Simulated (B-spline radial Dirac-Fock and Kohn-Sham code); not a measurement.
The Yb-like isoelectronic sequence (70 electrons), Z = 93 to 100

Method: Dirac-Fock ΔSCF + Breit + QED. Computed with a B-spline atomic structure program. Binding energies in eV, tabulated ground configurations ([Xe] 4f14 5d2 throughout). The model has no electron correlation.

| ion | 3s | 3p3/2 | 5s | 5p3/2 | outermost level | NIST ionisation energy |
| --- | --- | --- | --- | --- | --- | --- |
| Np²³⁺ | 6309.6 | 5002.7 | 845.6 | 701.2 | 588.3 (5d) | 596 ± 4 |
| Pu²⁴⁺ | 6545.7 | 5177.6 | 897.9 | 745.6 | 628.8 (5d) | 637 ± 4 |
| Am²⁵⁺ | 6788.3 | 5355.9 | 951.9 | 791.3 | 670.4 (5d) | 680 ± 4 |
| Cm²⁶⁺ | ? | ? | ? | ? | ? | ? |
| Bk²⁷⁺ | 7293.4 | 5723.0 | 1064.6 | 886.1 | 757.2 (5d) | 768 ± 4 |
| Cf²⁸⁺ | 7555.8 | 5911.7 | 1123.3 | 935.4 | 802.3 (5d) | 814 ± 4 |
| Es²⁹⁺ | 7825.1 | 6103.8 | 1183.7 | 985.8 | 848.5 (5d) | 861 ± 4 |
| Fm³⁰⁺ | 8101.5 | 6299.5 | 1245.8 | 1037.4 | 896.0 (5d) | 909 ± 4 |

Problem. Fill in the row of Cm²⁶⁺.

Solution. 3s 7037.7, 3p3/2 5537.7, 5s 1007.4, 5p3/2 838.1, outermost 713.2 (5d), NIST 723 ± 4 eV.

NIST's values are for the lowest levels; a dash marks a value that is missing or belongs to another shell. Their kind here: theoretical. Where a p, d or f shell is open in either ion the computed value averages over both j values and all terms, while the table refers to the lowest levels; that difference holds spin-orbit splitting (largest in heavy or highly charged ions), term energies where several electrons share open shells, and correlation, and it can reach 10 % or more.
